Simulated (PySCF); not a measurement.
H₃BO (SMILES BO), singlet, at the geometry optimised at the base level. Base run: PBE/STO-3G, frequencies in PySCF.

The PySCF input:
```python
from pyscf import gto, scf, dft
from pyscf.hessian import thermo

mol = gto.M(
    atom='''
B    -0.393787   -0.597623    0.062805
H    -0.248886   -1.303592    0.997422
H    -1.175441   -0.836743   -0.792252
O     0.400313    0.509977    0.037059
H     0.190763    1.048636   -0.815668
''',
    basis='sto-3g',
    charge=0,
    spin=0,
    verbose=3,
)

mf = dft.RKS(mol)
mf.xc = 'pbe'
mf.kernel()
hess = mf.Hessian().kernel()
freq = thermo.harmonic_analysis(mf.mol, hess)
thermo.dump_normal_mode(mf.mol, freq)
th = thermo.thermo(mf, freq['freq_au'], 298.15, 101325)
thermo.dump_thermo(mf.mol, th)
```

The base run was repeated with changes; each row names its change, and settings that it needs were set with it.

```
change                                          lowest frequency (cm⁻¹, imaginary negative)  highest frequency (cm⁻¹)  ZPE (kcal/mol)  G - E (kcal/mol)  S (cal/mol/K)  symmetry number
----------------------------------------------  -------------------------------------------  ------------------------  --------------  ----------------  -------------  ---------------
base                                                                                    932                      3636           23.78              9.86           54.9                1
basis, same geometry = def2-TZVP                                                        889                      3020           21.47              7.56           55.0                1
basis, same geometry = cc-pVDZ                                                          863                      3036           21.60              7.68           55.1                1
rotations projected out = off                                                             5                      3636           23.87              5.38           75.9                1
isotope = D at atom 2                                                                   820                      3636           22.02                 -              -                -
grids.level = 1                                                                         932                      3636           23.77              9.85           54.9                1
geometry = optimised, then displaced by 0.05 Å                                          888                      3306           21.91              7.87           55.5                1
grids.level = 5                                                                         932                      3636           23.78              9.86           54.9                1
temperature (K) = 400                                                                   932                      3636           23.78              4.11           58.0                1
```

Harmonic values, unscaled, for an ideal gas; the base geometry was optimised at the base level, and rows that don't name a geometry use it.
